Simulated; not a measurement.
The numbers below are computed, except where a source is named.
Tl+, configuration [Hg]. Code: a radial shooting solver on a logarithmic mesh with Libxc functionals. Model: scalar-relativistic Kohn-Sham, BLYP, spin-polarised, spherical densities, point nucleus.

Normalised radial functions P(r) = r R(r), r in bohr:

```
   r/bohr * 5d (the largest magnitude, 0.946, reaches the edge; | marks zero)
 0.001763                             *
 0.002053                             *
  0.00239                             *
  0.00276                             *
 0.003213                             *
  0.00374                             *
  0.00432                             *
 0.005029                             *
 0.005854                             *
 0.006815                             *
 0.007871                             *
 0.009163                             *
  0.01067                             *
  0.01242                             *
  0.01434                             *
   0.0167                             *
  0.01944                             |*
  0.02263                             |*
  0.02613                             |*
  0.03042                             | *
  0.03542                             |  *
   0.0409                             |  *
  0.04762                             |   *
  0.05543                             |    *
  0.06453                             |      *
  0.07453                             |       *
  0.08676                             |        *
    0.101                             |        *
   0.1176                             |        *
   0.1358                             |      *
   0.1581                             |   *
    0.184                             *
   0.2126                         *   |
   0.2474                    *        |
   0.2881                 *           |
   0.3354                *            |
   0.3873                 *           |
   0.4509                     *       |
   0.5249                            *|
   0.6111                             |      *
   0.7057                             |              *
   0.8215                             |                    *
   0.9564                             |                         *
    1.113                             |                          *
    1.286                             |                         *
    1.497                             |                      *
    1.743                             |                  *
    2.013                             |              *
    2.343                             |          *
    2.728                             |      *
    3.175                             |   *
    3.667                             | *
    4.269                             |*
     4.97                             |*
    5.786                             *
    6.682                             *
    7.779                             *
```

5d: eigenvalue -22.569 eV, 2 radial nodes at r = 0.186, 0.535 bohr, <r> = 1.39 bohr, 90 % of the charge inside 2.13 bohr.

Time and hardware: the calculation behind this took 0.29 s of wall time on one thread (processor not recorded).
